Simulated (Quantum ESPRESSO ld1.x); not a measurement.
Input file for ld1.x (Quantum ESPRESSO 7.5):

```
 &input
    atom='Pa',
    iswitch=1,
    rel=1,
    lsd=1,
    dft='SLA-VWN',
    config='[Ar] 3d10 4s2 4p3',
    verbosity='high',
    prefix='ld1',
    max_out_wfc=37,
    file_charge='ld1.rho',
 /
```

Command: `OMP_NUM_THREADS=1 ld1.x < ld1.in > ld1.out`

Output:

```
     Program LD1 v.7.5 starts

     --------------------------- All-electron run ----------------------------

     scalar relativistic calculation

     atomic number is 91.00
     dft =SLA-VWN   lsd =1 sic =0 latt =0  beta=0.20 tr2=1.0E-14
     Exchange-correlation= SLA-VWN
                           (   1   2   0   0   0   0   0)
     mesh =2141 r(mesh) = 100.39782 a.u. xmin = -8.00 dx = 0.00800
     1 Ry =  13.60569312 eV, c = 137.03599908

     n l     nl                  e(Ry)          e(Ha)          e(eV)
     1 0     1S 1( 1.00)   -8553.344200013   -4276.672100006-116374.1763607
     2 0     2S 1( 1.00)   -1793.273468977    -896.636734489 -24398.7285045
     2 1     2P 1( 3.00)   -1536.494650183    -768.247325091 -20905.0746955
     3 0     3S 1( 1.00)    -624.373908761    -312.186954380  -8495.0397966
     3 1     3P 1( 3.00)    -552.189167792    -276.094583896  -7512.9163628
     3 2     3D 1( 5.00)    -491.347680594    -245.673840297  -6685.1257589
     4 0     4S 1( 1.00)    -304.029292155    -152.014646078  -4136.5292495
     4 1     4P 1( 3.00)    -276.930369593    -138.465184797  -3767.8296251
     1 0     1S 2( 1.00)   -8552.995915459   -4276.497957730-116369.4377080
     2 0     2S 2( 1.00)   -1793.058842828    -896.529421414 -24395.8083670
     2 1     2P 2( 3.00)   -1536.209767904    -768.104883952 -20901.1986746
     3 0     3S 2( 1.00)    -624.059383046    -312.029691523  -8490.7604563
     3 1     3P 2( 3.00)    -551.838460094    -275.919230047  -7508.1447415
     3 2     3D 2( 5.00)    -491.030976842    -245.515488421  -6680.8167848
     4 0     4S 2( 1.00)    -302.725862070    -151.362931035  -4118.7951797
     4 1     4P 2( 0.00)    -275.616375573    -137.808187786  -3749.9518257

     final scf error:  9.5E-15 reached in  19 iterations

     Etot =  -48906.687041 Ry,  -24453.343520 Ha, -665409.375539 eV
     Total magnetization:    3.00 Bohr mag.

     Ekin =   58191.224784 Ry,   29095.612392 Ha,  791731.946864 eV
     Encl = -114762.595960 Ry,  -57381.297980 Ha,-1561424.662628 eV
     Eh   =    8293.170927 Ry,    4146.585463 Ha,  112834.338643 eV
     Exc  =    -628.486792 Ry,    -314.243396 Ha,   -8550.998418 eV

     normalization and overlap integrals

     s(1S/1S) =  1.000000  <r> =   0.0139  <r2> =    0.0003  r(max) =   0.0083
     s(1S/2S) = -0.052782
     s(1S/3S) = -0.023437
     s(1S/4S) = -0.013326
     s(2S/2S) =  1.000000  <r> =   0.0582  <r2> =    0.0040  r(max) =   0.0491
     s(2S/3S) = -0.015425
     s(2S/4S) = -0.008298
     s(2P/2P) =  1.000000  <r> =   0.0540  <r2> =    0.0036  r(max) =   0.0418
     s(2P/3P) = -0.011698
     s(2P/4P) = -0.006159
     s(3S/3S) =  1.000000  <r> =   0.1480  <r2> =    0.0250  r(max) =   0.1377
     s(3S/4S) = -0.006243
     s(3P/3P) =  1.000000  <r> =   0.1511  <r2> =    0.0264  r(max) =   0.1399
     s(3P/4P) = -0.005312
     s(3D/3D) =  1.000000  <r> =   0.1365  <r2> =    0.0217  r(max) =   0.1136
     s(4S/4S) =  1.000000  <r> =   0.2930  <r2> =    0.0966  r(max) =   0.2897
     s(4P/4P) =  1.000000  <r> =   0.3051  <r2> =    0.1055  r(max) =   0.3040
     s(1S/1S) =  1.000000  <r> =   0.0139  <r2> =    0.0003  r(max) =   0.0083
     s(1S/2S) = -0.052781
     s(1S/3S) = -0.023439
     s(1S/4S) = -0.013341
     s(2S/2S) =  1.000000  <r> =   0.0582  <r2> =    0.0040  r(max) =   0.0491
     s(2S/3S) = -0.015426
     s(2S/4S) = -0.008306
     s(2P/2P) =  1.000000  <r> =   0.0540  <r2> =    0.0036  r(max) =   0.0418
     s(2P/3P) = -0.011700
     s(2P/4P) = -0.006160
     s(3S/3S) =  1.000000  <r> =   0.1479  <r2> =    0.0250  r(max) =   0.1377
     s(3S/4S) = -0.006250
     s(3P/3P) =  1.000000  <r> =   0.1510  <r2> =    0.0264  r(max) =   0.1399
     s(3P/4P) = -0.005315
     s(3D/3D) =  1.000000  <r> =   0.1365  <r2> =    0.0216  r(max) =   0.1136
     s(4S/4S) =  1.000000  <r> =   0.2929  <r2> =    0.0966  r(max) =   0.2897
     s(4P/4P) =  1.000000  <r> =   0.3051  <r2> =    0.1055  r(max) =   0.3040

     ------------------------ End of All-electron run ------------------------
```

Run on one thread of a shared host, so times are rough (Intel(R) Xeon(R) Processor @ 2.60GHz): 0.67 s of CPU time, 0.68 s wall, 19 iterations on 2141 mesh points.
